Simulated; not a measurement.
The numbers below are computed, except where a source is named.
Effect of the nuclear size on neutral nobelium, [Rn] 5f14 7s2. Code: a radial shooting solver on a logarithmic mesh with Libxc functionals. Model: Dirac Kohn-Sham, LDA (Slater exchange, Perdew-Wang correlation), spin-unpolarised, spherical densities, finite nucleus; Fermi nuclear charge, rms radius 5.9 fm. The rms radius is varied about that value; shifts are against it.

rms radius (fm)  total energy shift (eV)  density at nucleus (e/bohr^3)  1s1/2 shift (meV)  2s1/2 shift (meV)  5p1/2 shift (meV)  6s1/2 shift (meV)  6p1/2 shift (meV)  7s1/2 shift (meV)  7p1/2 (empty) shift (meV)
4.9964                              -278                      1.628e+07            -104000             -19600              -36.8              -68.3              -1.44              -2.80                       1.81
5.5273                              -116                      1.512e+07             -43300              -8170              -15.4              -28.5             -0.609              -1.17                      0.757
5.8989                                 0                      1.443e+07              0.000              0.000              0.000              0.000              0.000              0.000                      0.000
6.3767                               152                      1.363e+07              56800              10700               20.3               37.3              0.813               1.53                     -0.992
6.9902                               352                      1.275e+07             131000              24800               47.2               86.4               1.91               3.53                      -2.29

Slopes of the eigenvalues against <r^2> in GHz/fm^2, as finite differences over the two radii next to the reference (eigenvalue slopes, not the field-shift constants of lines): 1s1/2 2390000, 2s1/2 451000, 5p1/2 855, 6s1/2 1570, 6p1/2 34.0, 7s1/2 64.5, 7p1/2 (empty) -41.8.

Time and hardware: 5 timed runs behind this took 0.23 to 0.24 s of wall time each (median 0.24 s), on one thread (processor not recorded).
